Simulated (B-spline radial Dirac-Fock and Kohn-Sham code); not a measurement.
## Core-hole lifetimes of Pu²⁺

System: the Pu²⁺ ion in the configuration 1s2 2s2 2p6 3s2 3p6 3d10 4s2 4p6 4d10 4f14 5s2 5p6 5d10 5f6 6s2 6p6.

Model: one-electron (LDA, Dirac) transition rates at Dirac-Fock energies. Program: a radial B-spline solver.

Partial widths are in eV. Coster-Kronig decay leaves a hole in the same principal shell; its rates are the weakest part of the model, often 1.5 to 2.5 times too large and more for N holes. Holes without an open Auger channel, or with an unreliable SCF state, are not listed.

```
hole  radiative  Auger  Coster-Kronig  total  fluorescence yield  lifetime (fs)
   K       99.0   2.13              0    101               0.979        0.00651
  L1       2.74   2.27           11.5   16.6               0.166         0.0397
  L2       4.72   3.12           2.56   10.4               0.454         0.0633
  L3       3.96   4.69              0   8.65               0.457         0.0761
  M1      0.132   1.69           17.9   19.7                   ?              ?
  M2      0.142   1.80           13.2   15.1             0.00940         0.0435
  M3      0.159   2.55           8.45   11.2              0.0143         0.0590
  M4      0.209   3.49          0.313   4.01              0.0522          0.164
  M5      0.193   3.74              0   3.94              0.0491          0.167
  N1    0.00787  0.470           14.4   14.8            0.000530         0.0443
  N2    0.00975  0.509           12.1   12.6            0.000775         0.0523
  N3    0.00681  0.576           8.23   8.81            0.000773         0.0747
  N4    0.00469  0.697           5.71   6.41            0.000731          0.103
  N5    0.00361  0.796           5.29   6.09            0.000593          0.108
  N6   0.000147  0.386              0  0.386            0.000381           1.70
  N7   0.000133  0.433              0  0.433            0.000307           1.52
```

Question: What are the fluorescence yield and the lifetime of the M1 hole?

Answer: The yield is the radiative width over the total, 0.00667, and the lifetime is ħ/Γ = 0.0333 fs.

Values without a named source are computed, but for edge energies of neutral atoms, which are taken from tables.
